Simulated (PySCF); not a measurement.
The aim was a calculation of C2H (SMILES [C-]#C), charge -1, singlet, geometry from GFN2-xTB with PBE0/6-31+G*, IEF-PCM(water) (PySCF).

PySCF was given this input:
```python
from pyscf import gto, scf, dft, solvent

mol = gto.M(
    atom='''
C    -0.000000   -0.000000   -0.479965
C     0.000000    0.000000    0.746059
H    -0.000000   -0.000000   -1.596566
''',
    basis='6-31+g*',
    charge=-1,
    spin=0,
    verbose=4,
)

mf = dft.RKS(mol)
mf.xc = 'pbe0'
mf.PCM()
mf.kernel()
```

What the program printed (banner, timings and long lists left out):

```
PySCF version 2.14.0

[INPUT] verbose = 4
[INPUT] num. atoms = 3
[INPUT] num. electrons = 14
[INPUT] charge = -1
[INPUT] spin (= nelec alpha-beta = 2S) = 0
[INPUT] symmetry False subgroup None
[INPUT] Mole.unit = angstrom
[INPUT] Symbol           X                Y                Z      unit          X                Y                Z       unit  Magmom
[INPUT]  1 C      0.000000000000   0.000000000000  -0.479965000000 AA    0.000000000000   0.000000000000  -0.907002399377 Bohr   0.0
[INPUT]  2 C      0.000000000000   0.000000000000   0.746059000000 AA    0.000000000000   0.000000000000   1.409847182767 Bohr   0.0
[INPUT]  3 H      0.000000000000   0.000000000000  -1.596566000000 AA    0.000000000000   0.000000000000  -3.017072479792 Bohr   0.0

nuclear repulsion = 19.7371931732209
number of shells = 18
number of NR pGTOs = 66
number of NR cGTOs = 38
basis = 6-31+g*
ecp = {}

******** <class 'pyscf.dft.rks.RKS'> ********
method = RKS
initial guess = minao
damping factor = 0
level_shift factor = 0
DIIS = <class 'pyscf.scf.diis.CDIIS'>
diis_start_cycle = 1
diis_space = 8
diis_damp = 0
SCF conv_tol = 1e-09
SCF conv_tol_grad = None
SCF max_cycles = 50
direct_scf = True
direct_scf_tol = 1e-13
XC library pyscf.dft.libxc version 7.1.2
    S. Lehtola, C. Steigemann, M. J. T. Oliveira, and M. A. L. Marques,  SoftwareX 7, 1–5 (2018)
XC functionals = pbe0
    C. Adamo and V. Barone,  J. Chem. Phys. 110, 6158 (1999)
    M. Ernzerhof and G. E. Scuseria,  J. Chem. Phys. 110, 5029 (1999)
radial grids:
    Treutler-Ahlrichs [JCP 102, 346 (1995); DOI:10.1063/1.469408] (M4) radial grids

becke partition: Becke, JCP 88, 2547 (1988); DOI:10.1063/1.454033
pruning grids: <function nwchem_prune>
grids dens level: 3
symmetrized grids: False
atomic radii adjust function: <function treutler_atomic_radii_adjust>
small_rho_cutoff = 0
Set gradient conv threshold to 3.16228e-05
Initial guess from minao.
tot grids = 38048
init E= -76.6153134550015
  HOMO = -0.31936056915106  LUMO = -0.0118916160232052  gap/eV = 8.36666
cycle= 1 E= -76.5158311907627  delta_E= 0.0995  |g|= 0.505  |ddm|= 2.13
  HOMO = 0.119246667716802  LUMO = 0.17578145915872  gap/eV = 1.53839
cycle= 2 E= -76.3207209050591  delta_E= 0.195  |g|= 0.89  |ddm|= 31.1
  HOMO = -0.0360367869382154  LUMO = 0.173420662850031  gap/eV = 5.69963
cycle= 3 E= -76.6106806292394  delta_E= -0.29  |g|= 0.118  |ddm|= 28.2
  HOMO = -0.032168597597714  LUMO = 0.168760686863516  gap/eV = 5.46756
cycle= 4 E= -76.6128240502632  delta_E= -0.00214  |g|= 0.0817  |ddm|= 0.433
  HOMO = -0.0314854703870608  LUMO = 0.171203197992967  gap/eV = 5.51544
cycle= 5 E= -76.614610181191  delta_E= -0.00179  |g|= 0.00315  |ddm|= 0.282
  HOMO = -0.0328698820368123  LUMO = 0.171171460157522  gap/eV = 5.55225
cycle= 6 E= -76.6146139039461  delta_E= -3.72e-06  |g|= 0.000696  |ddm|= 0.0992
  HOMO = -0.0329488024614029  LUMO = 0.171266096747946  gap/eV = 5.55697
cycle= 7 E= -76.6146140721697  delta_E= -1.68e-07  |g|= 3.7e-05  |ddm|= 0.023
  HOMO = -0.0329440262555796  LUMO = 0.171273586749414  gap/eV = 5.55704
cycle= 8 E= -76.614614073435  delta_E= -1.27e-09  |g|= 7.34e-06  |ddm|= 0.0033
  HOMO = -0.0329436002164099  LUMO = 0.171275054264228  gap/eV = 5.55707
cycle= 9 E= -76.6146140734554  delta_E= -2.04e-11  |g|= 9.15e-07  |ddm|= 0.000112
  HOMO = -0.0329433964456287  LUMO = 0.171274928367942  gap/eV = 5.55706
Extra cycle  E= -76.6146140734549  delta_E= 5.4e-13  |g|= 1.77e-06  |ddm|= 1.92e-05
converged SCF energy = -76.6146140734549
```

**Question.** Why isn't this the intended calculation, and what should change?

**Answer.** mf.PCM() returns a new object, which wasn't kept. The run ends without an error, but with the wrong result: -76.61461 Eh against -76.72592 Eh for the correct input (69.8 kcal/mol). Mend: mf = mf.PCM().
```diff
 mf.xc = 'pbe0'
-mf.PCM()
+mf = mf.PCM()
+mf.with_solvent.method = 'IEF-PCM'
+mf.with_solvent.eps = 78.3553
 mf.kernel()
```
